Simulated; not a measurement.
Values are calculated unless marked as measured or tabulated.
Q: All-electron atom: Lv in [Rn] 5f14 6d10 7s2 7p4 (a chosen configuration; the ground configuration is not known). Level of theory: scalar-relativistic Kohn-Sham, PBEsol, spin-polarised, spherical densities, point nucleus; open shells are filled with parallel spins first (spin-orbit coupling, left out, can overturn this in heavy ions) (a radial shooting solver on a logarithmic mesh with Libxc functionals). Some entries of the table are withheld. Estimate them.

orbital  occ.  eigenvalue (hartree)  <1/r> (bohr^-1)
1s up       1             -7885.459            215.7
1s down     1             -7885.458            215.7
2s up       1             -1637.338            50.52
2s down     1             -1637.337            50.52
2p up       3             -1179.566            32.96
2p down     3             -1179.566            32.96
3s up       1             -442.4785            17.59
3s down     1             -442.4781            17.59
3p up       3             -321.3761            12.92
3p down     3             -321.3757            12.92
3d up       5             -256.5659            11.53
3d down     5             -256.5656            11.53
4s up       1             -128.9926            7.602
4s down     1             -128.9921            7.602
4p up       3             -90.03866            5.900
4p down     3             -90.03814            5.900
4d up       5             -65.43307            5.253
4d down     5             -65.43253            5.253
4f up       7             -43.28428            4.880
4f down     7             -43.28378            4.880
5s up       1             -34.98393            3.601
5s down     1             -34.98299            3.601
5p up       3             -21.93030            2.844
5p down     3             -21.92941            2.844
5d up       5             -12.83584            2.435
5d down     5             -12.83473            2.435
6s up       1              -7.14709            1.671
6s down     1              -7.14469            1.671
5f up       7              -4.60953            2.019
5f down     7              -4.60804            2.019
6p up       3              -3.46142            1.263
6p down     3              -3.45924            1.264
6d up       5              -0.96765              (1)
6d down     5              -0.95936              (2)
7s up       1              -0.82054              (3)
7s down     1              -0.79494              (4)
7p up       3              -0.20815           0.4156
7p down     1              -0.16724           0.4127

A: 
(1) 6d up <1/r> (bohr^-1): 0.9191
(2) 6d down <1/r> (bohr^-1): 0.9242
(3) 7s up <1/r> (bohr^-1): 0.6646
(4) 7s down <1/r> (bohr^-1): 0.6724

Run time: the run behind this took 0.43 s of wall time on one thread (processor not recorded).
